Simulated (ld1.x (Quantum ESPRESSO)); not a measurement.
Tl TM: all-electron and pseudo phase curves

* Element: thallium (Tl)
* Generator: ld1.x (Quantum ESPRESSO) 7.5
* Type: norm-conserving Troullier–Martins (Kleinman–Bylander form)
* Functional: PBE
* Relativity: scalar-relativistic
* Frozen core: [Xe] 4f14 5d10
* Valence charge: 3
* Reference configuration: 6s1.5 6p0 (charge +1.5)
* Partial waves: 6p (bound, empty): rc 1.05 bohr; 6d channel at 0.05 Ry: rc 1.65 bohr; 6s (bound): rc 1.55 bohr
* Local potential: the s channel
* Core correction: none

The phase is arctan(r·u′/u) with u = r·R(r), unwrapped; energies in Ry, scanned from -4 to 5 Ry. A pole is an energy at which the radial function vanishes at the test radius. The pseudo phase is shifted by a multiple of π to meet the all-electron one at the reference energy, and phase errors are pseudo minus all-electron; the curves can meet again beyond the range given. Levels narrower than the energy grid can be missing from the lists of poles.

Task: For each channel, where are the poles, and over which energies does the pseudopotential scatter like the atom?

Result:

```tsv
channel	radius (bohr)	reference energy (Ry)	poles, all-electron	poles, pseudo	unbroken range about the reference energy with phases within 0.05 rad	phase error 1 Ry above the reference energy (rad)
s	1.80	-1.53	none	0.28	below -0.9	-0.207
p	1.80	-0.88	none	-3.48	-2.7 to 0.6	+0.017
d	1.80	0.05	-0.48	-0.20	-0.3 to 0.6	-0.093
```

Note: ghost state, extra bound levels that the all-electron valence spectrum of the same l lacks: p at -51.2 eV. A true bound ghost makes a file unfit for plane-wave use. The 6p radius (1.05 bohr) lies inside the outermost node of the all-electron wave (1.22 bohr), which a nodeless pseudo-wave cannot match soundly.

Phases in the s channel:

| E (Ry) | all-electron | pseudo |
| --- | --- | --- |
| -4.00 | 1.175 | 1.149 |
| -3.52 | 1.127 | 1.103 |
| -3.04 | 1.064 | 1.042 |
| -2.56 | 0.976 | 0.959 |
| -2.08 | 0.847 | 0.839 |
| -1.60 | 0.651 | 0.650 |
| -1.12 | 0.346 | 0.329 |
| -0.64 | -0.078 | -0.226 |
| -0.16 | -0.512 | -0.947 |
| 0.32 | -0.833 | -1.620 |
| 0.80 | -1.042 | -2.417 |
| 1.28 | -1.177 | -3.327 |
| 1.76 | -1.270 | -3.850 |
| 2.24 | -1.337 | -4.109 |
| 2.72 | -1.387 | -4.258 |
| 3.20 | -1.427 | -4.354 |
| 3.68 | -1.459 | -4.422 |
| 4.16 | -1.486 | -4.474 |
| 4.64 | -1.508 | -4.514 |

Time and hardware: the calculation behind this took 3.3 s (wall time) on one thread (processor not recorded).
